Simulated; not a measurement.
Geometry optimisation, RKS LDA/6-31G*.

The input (input.yaml):

```yaml
crystal:
  periodic: [false, false, false]
  atoms:
    - { symbol: Al, position_ang: [-0.014698, 0.067575, 0.143494] }
    - { symbol: C, position_ang: [0.052768, 0.057133, 2.111889] }
    - { symbol: H, position_ang: [-0.87524, -0.363425, 2.549777] }
    - { symbol: H, position_ang: [0.875026, -0.611908, 2.441228] }
    - { symbol: C, position_ang: [0.302001, 1.460953, 2.657298] }
    - { symbol: H, position_ang: [0.422851, 1.482358, 3.759162] }
    - { symbol: H, position_ang: [1.222726, 1.911224, 2.23377] }
    - { symbol: H, position_ang: [-0.529181, 2.153937, 2.419528] }
    - { symbol: C, position_ang: [1.680866, 0.108551, -0.828972] }
    - { symbol: H, position_ang: [2.05475, -0.922238, -0.99357] }
    - { symbol: H, position_ang: [1.590077, 0.57432, -1.827316] }
    - { symbol: H, position_ang: [2.475451, 0.642564, -0.27462] }
    - { symbol: C, position_ang: [-1.729659, 0.124077, -0.794758] }
    - { symbol: H, position_ang: [-2.400682, -0.688038, -0.454736] }
    - { symbol: H, position_ang: [-2.267084, 1.070952, -0.589066] }
    - { symbol: H, position_ang: [-1.626548, 0.041011, -1.891543] }
    - { symbol: H, position_ang: [-0.229996, -2.620727, 0.72746] }
    - { symbol: H, position_ang: [-0.160529, -2.042118, 1.155177] }
basis:
  gaussian: { orbitals: "6-31G*" }
hamiltonian:
  xc: lda
relax:
  f_tol: 0.03
  max_steps: 50
output:
  orbitals: {}
```

Command:

```bash
$ dft run input.yaml --threads 2 --pin off --max-ram 3072MiB --backend cpu --events-out ev --progress --plain --runs-dir out
```

**Question.** Where does it end, and by what steps?

**Answer.** It converged. The force dipped under the threshold on the way, but the program's further checks kept it going. After 19 steps the energy has fallen by 0.101 eV; H17 moved furthest, 0.74 Å.

```json
{"step": "0", "energy less start (eV)": "0.0000", "largest force component (eV/Å)": "1.515", "accepted": "yes"}
{"step": "1", "energy less start (eV)": "-0.0627", "largest force component (eV/Å)": "0.095", "accepted": "yes"}
{"step": "2", "energy less start (eV)": "-0.0684", "largest force component (eV/Å)": "0.319", "accepted": "yes"}
{"step": "3", "energy less start (eV)": "-0.0777", "largest force component (eV/Å)": "0.424", "accepted": "yes"}
{"step": "4", "energy less start (eV)": "-0.0654", "largest force component (eV/Å)": "0.506", "accepted": "no"}
{"step": "5", "energy less start (eV)": "-0.0858", "largest force component (eV/Å)": "0.069", "accepted": "yes"}
{"step": "6", "energy less start (eV)": "-0.0913", "largest force component (eV/Å)": "0.074", "accepted": "yes"}
{"step": "7", "energy less start (eV)": "-0.0955", "largest force component (eV/Å)": "0.162", "accepted": "yes"}
{"step": "8", "energy less start (eV)": "-0.0970", "largest force component (eV/Å)": "0.109", "accepted": "yes"}
{"step": "9", "energy less start (eV)": "-0.0984", "largest force component (eV/Å)": "0.050", "accepted": "yes"}
{"step": "10", "energy less start (eV)": "-0.0991", "largest force component (eV/Å)": "0.072", "accepted": "yes"}
{"step": "11", "energy less start (eV)": "-0.0996", "largest force component (eV/Å)": "0.057", "accepted": "yes"}
{"step": "12", "energy less start (eV)": "-0.1001", "largest force component (eV/Å)": "0.055", "accepted": "yes"}
{"step": "13", "energy less start (eV)": "-0.1004", "largest force component (eV/Å)": "0.026", "accepted": "yes"}
{"step": "14", "energy less start (eV)": "-0.1006", "largest force component (eV/Å)": "0.038", "accepted": "yes"}
{"step": "15", "energy less start (eV)": "-0.1007", "largest force component (eV/Å)": "0.018", "accepted": "yes"}
{"step": "16", "energy less start (eV)": "-0.1008", "largest force component (eV/Å)": "0.020", "accepted": "yes"}
{"step": "17", "energy less start (eV)": "-0.1009", "largest force component (eV/Å)": "0.068", "accepted": "yes"}
{"step": "18", "energy less start (eV)": "-0.1010", "largest force component (eV/Å)": "0.032", "accepted": "yes"}
{"step": "19", "energy less start (eV)": "-0.1011", "largest force component (eV/Å)": "0.009", "accepted": "yes"}
```

```xyz
18
Properties=species:S:1:pos:R:3
Al -0.049 -0.043 0.254
C 0.010 0.072 2.219
H -0.954 -0.233 2.675
H 0.771 -0.629 2.623
C 0.365 1.495 2.645
H 0.465 1.606 3.744
H 1.327 1.829 2.206
H -0.402 2.228 2.325
C 1.645 0.123 -0.719
H 2.084 -0.867 -0.948
H 1.527 0.646 -1.686
H 2.404 0.675 -0.132
C -1.749 -0.009 -0.718
H -2.582 -0.464 -0.150
H -2.046 1.037 -0.931
H -1.688 -0.516 -1.700
H -0.298 -2.297 0.066
H 0.012 -2.207 0.771
```

Whether the end is a true minimum wasn't checked by a vibrational analysis.

Run time: 86 s on 2 threads of Intel(R) Xeon(R) Processor @ 2.50GHz (Skylake/Cascade Lake), on a shared host, peak memory 0.17 GiB.
